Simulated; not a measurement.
C II, 5 electrons, occupied as [He] 2p1 3s2 (not the ground configuration). Calculated with a radial shooting solver on a logarithmic mesh with Libxc functionals: Dirac Kohn-Sham, revPBE, spin-unpolarised, spherical densities, finite nucleus; open shells fill j = l - 1/2 first; Fermi nuclear charge, rms radius 2.4702 fm.

Normalised radial functions P(r) = r R(r) (large component), r in bohr:

r	1s1/2	2s1/2	3s1/2
0.01331	0.3423	0.0938	0.0382
0.01665	0.4197	0.1150	0.0468
0.02099	0.5155	0.1411	0.0575
0.02648	0.6289	0.1720	0.0701
0.03339	0.7607	0.2078	0.0846
0.04211	0.9104	0.2480	0.1010
0.05268	1.0691	0.2901	0.1181
0.06644	1.2420	0.3348	0.1362
0.08378	1.4131	0.3767	0.1530
0.1057	1.5664	0.4095	0.1660
0.1333	1.6808	0.4247	0.1715
0.1667	1.7318	0.4124	0.1654
0.2102	1.7010	0.3595	0.1421
0.2651	1.5711	0.2545	0.0968
0.3344	1.3444	0.0908	0.0270
0.4183	1.0576	-0.1198	-0.0616
0.5276	0.7356	-0.3738	-0.1650
0.6653	0.4426	-0.6270	-0.2598
0.839	0.2228	-0.8278	-0.3154
1.058	0.0898	-0.9186	-0.2956
1.324	0.0285	-0.8664	-0.1802
1.669	0.0061	-0.6852	0.0312
2.105	0.0008	-0.4486	0.2879
2.655	0.0001	-0.2397	0.5081
3.348	0.0000	-0.0989	0.6009
4.189	0.0000	-0.0308	0.5276
5.283	0.0000	-0.0061	0.3403
6.662	0.0000	-0.0007	0.1639
8.402	0.0000	0.0000	0.0559
10.6	0.0000	0.0000	0.0123

1s1/2: eigenvalue -312.27 eV, 0 radial nodes, <r> = 0.269 bohr, 90 % of the charge inside 0.483 bohr. 2s1/2 (empty): eigenvalue -38.713 eV, 1 radial node at r = 0.371 bohr, <r> = 1.32 bohr, 90 % of the charge inside 2.04 bohr. 3s1/2: eigenvalue -9.661 eV, 2 radial nodes at r = 0.360, 1.62 bohr, <r> = 3.68 bohr, 90 % of the charge inside 5.35 bohr.

The run behind this took 0.06 s on one thread (processor not recorded).
